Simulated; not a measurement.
Cl+, 16 electrons, occupied as [Ne] 3s2 3p4.

Method: scalar-relativistic Kohn-Sham, SCAN, spin-polarised, spherical densities, finite nucleus; open shells are filled with parallel spins first; meta-GGA in the generalised Kohn-Sham scheme; Fermi nuclear charge, rms radius 3.3654 fm; computed with a radial shooting solver on a logarithmic mesh with Libxc functionals.

Energy parts (eV):
part                      energy
total                 -12549.395
kinetic                12607.318
electron-nucleus      -29734.157
Hartree                 5339.084
exchange-correlation    -761.639

Orbitals (lengths in bohr, moments of r in powers of bohr; <r^-3> diverges for s and p1/2; r(max) is where P^2 peaks):
orbital  occ.  eigenvalue (eV)  <r^-3>   r(max)   <1/r>
1s up       1        -2779.079       -  0.05948   16.67
1s down     1        -2778.555       -  0.05948   16.67
2s up       1        -270.9036       -   0.3609   3.326
2s down     1        -270.6160       -   0.3612   3.323
2p up       3        -207.8542   102.9   0.3017   3.212
2p down     3        -207.2783   102.7   0.3021   3.209
3s up       1         -34.3086       -    1.268  0.9218
3s down     1         -31.3297       -    1.272  0.9123
3p up       3         -20.8844   8.659    1.387  0.8004
3p down     1         -18.1052   8.335    1.396  0.7844

The highest occupied level is 3p down at -18.105 eV. Spin moment in Bohr magnetons: 2.

Time and hardware: the run behind this took 0.18 s (wall time) on one thread (processor not recorded).
